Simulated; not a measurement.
A barrier at the coupled-cluster level

Start structure (SnSiH$_{8}$S, closed shell), relaxed at PBE0-D4/def2-TZVP:

```tsv
atom	x (Å)	y (Å)	z (Å)
Sn1	-1.0801	-0.6747	-0.9828
Si2	1.0567	-1.2994	0.2823
H3	-1.4821	-1.9528	-2.0506
H4	-2.3993	-0.4423	0.0713
H5	-0.8631	0.7296	-1.9284
H6	0.5134	2.3184	1.8686
S7	-0.5185	2.6031	1.0602
H8	1.3855	-0.2988	1.3312
H9	2.2015	-1.3808	-0.6643
H10	0.8927	-2.6266	0.9336
H11	0.2933	3.0243	0.0791
```

The step: SnSiH₆ ([SiH3][SnH3]) + H₂S → SnH₄S ([SH][SnH3]) + SiH₄; bonds formed: Sn1–S7, Si2–H6; bonds broken: Sn1–Si2, H6–S7. Computed with an electronic-structure code (basis: def2-TZVPP and def2-QZVPP); correlated methods freeze the cores. Filled d shells of the heavier atoms are correlated. Core potentials replace the inner electrons of the atoms past krypton. The def2 sets are not built for correlating such inner shells, so the correlated values are less sure here. Extrapolation: Hartree–Fock as exp(−7.88 √X), correlation as X^−2.97. Energies below are by CCSD(T) at an estimated basis limit (MP2 extrapolated from triple and quadruple zeta, plus CCSD(T) − MP2 in triple zeta).

**Question.** What are the electronic barrier and the energy of the step, from the start structure to the end structure? (Judge from chemistry; the value comes from the calculation.)

**Answer.** The calculation gives: Barrier 49.49 kcal/mol; step energy -7.57 kcal/mol (downhill); reverse barrier, their difference, 57.06 kcal/mol. Barrier and step energy count from the start structure, the reverse barrier from the end structure.

The saddle point: One imaginary mode of 1267i cm⁻¹.
```csv
pair,start (Å),saddle (Å),end (Å)
Sn1–S7,3.90,2.77,2.40
Si2–H6,3.99,1.84,1.48
Sn1–Si2,2.56,2.91,4.19
H6–S7,1.34,1.70,3.81
```

Zero-point energy (harmonic, PBE0-D4): ZPE is 37.98 kcal/mol at the start and 36.48 kcal/mol at the saddle, so the barrier goes from 49.49 to 47.99 kcal/mol.

No T1 diagnostic of these runs exceeds 0.016. The start structure is not quite a true minimum (one mode of 33i cm⁻¹).

Labels in which every atom is bracketed show which atoms are joined, not bond orders.

For scale, one of the runs: CCSD(T)/def2-TZVPP, 246 basis functions, launched by `dft run in.yaml --threads 4 --pin off --events-out ev --progress --plain --max-ram 9574MiB`. Hardware: 4 CPU threads of an Intel Xeon, shared host. Wall time 2.7 min; peak host memory 5 GiB.
